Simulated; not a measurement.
The same germylene extrusion along the group B, Al, Ga.

Program: an electronic-structure code. Geometries: PBE0-D4/def2-TZVP. ΔE: electronic, gas phase. CBS: MP2 limit from def2 TZ/QZ plus the TZ coupled-cluster correction, frozen cores. This one scheme is used for every species. DFT in def2-TZVPP. B3LYP here is the variant with VWN-RPA as its local correlation; programs differ in this. For Ga, Ge outer-core shells are correlated without core-valence functions, which leaves a few kJ/mol of doubt a bond. Scalar relativity is left out up to krypton. Each species was taken in one conformer, which may not be the lowest.

| reaction | B3LYP-D4 (kJ/mol) |
| --- | --- |
| `[BH2][GeH2][O]C` → BH₃ + `C[O][GeH]` | 70 |
| `C[O][GeH2][AlH2]` → `[AlH3]` + `C[O][GeH]` | 100 |
| `C[O][GeH2][GaH2]` → `[GaH3]` + `C[O][GeH]` | 114 |

Problem. Give the CCSD(T)/CBS values in the same order. (Best estimate.)

Solution. Computed: 91, 117, 131 kJ/mol.

Largest T1 diagnostic: 0.016, for `C[O][GeH]`.

Wall times of runs on species here: CCSD(T)/def2-TZVPP single point (7 runs), 0.85 s to 3.8 min each. They ran on 2 to 4 threads of various AMD EPYC, Arm Neoverse and Intel Xeon processors (where recorded). Some shared hosts; development build.
